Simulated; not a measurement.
Reaction (β-hydride elimination): `CC[SiH2]F` → `F[SiH3]` + `C=C`

Calculated with an electronic-structure code (gas phase, PBE0-D4/def2-TZVP geometries, no zero-point term in ΔE). CBS: def2 TZ/QZ extrapolation, frozen cores. Functionals use def2-TZVPP. B3LYP here is the variant with VWN-RPA as its local correlation; programs differ in this. Each species was taken in one conformer, which may not be the lowest.

```json
{"level": "revPBE-D4", "ΔE (kJ/mol)": "152.4", "difference from CCSD(T)/CBS": "5.3"}
{"level": "r2SCANh-D4", "ΔE (kJ/mol)": "161.0", "difference from CCSD(T)/CBS": "13.9"}
{"level": "ωB97X-V", "ΔE (kJ/mol)": "158.2", "difference from CCSD(T)/CBS": "11.1"}
{"level": "PBE-QIDH", "ΔE (kJ/mol)": "165.6", "difference from CCSD(T)/CBS": "18.5"}
{"level": "PBE0", "ΔE (kJ/mol)": "158.7", "difference from CCSD(T)/CBS": "11.6"}
{"level": "B3LYP", "ΔE (kJ/mol)": "127.2", "difference from CCSD(T)/CBS": "-19.9"}
{"level": "r2SCANh", "ΔE (kJ/mol)": "158.6", "difference from CCSD(T)/CBS": "11.5"}
{"level": "RPA@PBE/def2-TZVPP", "ΔE (kJ/mol)": "134.2", "difference from CCSD(T)/CBS": "-12.9"}
{"level": "HF/def2-SVP", "ΔE (kJ/mol)": "128.0", "difference from CCSD(T)/CBS": "-19.1"}
{"level": "CCSD/def2-SVP", "ΔE (kJ/mol)": "142.8", "difference from CCSD(T)/CBS": "-4.3"}
{"level": "CCSD/def2-TZVPP", "ΔE (kJ/mol)": "142.4", "difference from CCSD(T)/CBS": "-4.7"}
{"level": "MP2/def2-QZVPP", "ΔE (kJ/mol)": "155.6", "difference from CCSD(T)/CBS": "8.5"}
{"level": "CCSD(T)/def2-QZVPP", "ΔE (kJ/mol)": "145.1", "difference from CCSD(T)/CBS": "-2.0"}
{"level": "HF/CBS(def2)", "ΔE (kJ/mol)": "115.8", "difference from CCSD(T)/CBS": "-31.3"}
{"level": "HF/cc-pV(D+d)Z", "ΔE (kJ/mol)": "122.9", "difference from CCSD(T)/CBS": "-24.2"}
{"level": "HF/cc-pV(T+d)Z", "ΔE (kJ/mol)": "118.4", "difference from CCSD(T)/CBS": "-28.7"}
{"level": "CCSD(T)/CBS", "ΔE (kJ/mol)": "147.1", "difference from CCSD(T)/CBS": "0"}
```

Largest T1 diagnostic among the species: 0.011.

From BLYP to BHLYP (50 % exact exchange), in def2-TZVPP and without D4, ΔE moves by +26.8 kJ/mol. In def2-TZVPP, CCSD(T) changes the Hartree–Fock value by +26.5 kJ/mol (the triples alone add +0.7 kJ/mol) and MP2 changes it by +37.8 kJ/mol. Leaving LDA and LC-ωPBE aside and taking each functional with its dispersion term where it has one, the values, not all of them listed here, spread over 36.2 kJ/mol, from BLYP-D4 to PBE0-D4. LDA lies +41.7 kJ/mol from PBE without D4.

CCSD(T)/CBS has its own doubt, a few kJ/mol and more with outer-core shells, so smaller differences from it don't rank the levels.

Wall-clock times of runs on species here (5 to 11 atoms): CCSD(T)/cc-pV(D+d)Z single point (3 runs), 0.3 to 5.5 s each on 2 threads; BLYP-D4/def2-TZVPP single point (3 runs), 0.5 to 2.1 s each on 2 threads; PBE-D4/def2-TZVPP single point (3 runs), 0.65 to 2.8 s each on 2 threads; wB97X-V/def2-TZVPP single point (3 runs), 1.5 to 7.5 s each on 2 threads; CCSD(T)/def2-TZVPP single point (3 runs), 1.4 to 7.5 s each on 2 threads, plus one NVIDIA H100 GPU for one of the runs; CCSD(T)/def2-QZVPP single point (3 runs), 7 to 43 s each on 2 threads, plus one NVIDIA H100 GPU for 2 of the runs. The processor was AMD EPYC 7R13 (where recorded). Some hosts and some GPUs were shared with other jobs. The program was a development build.
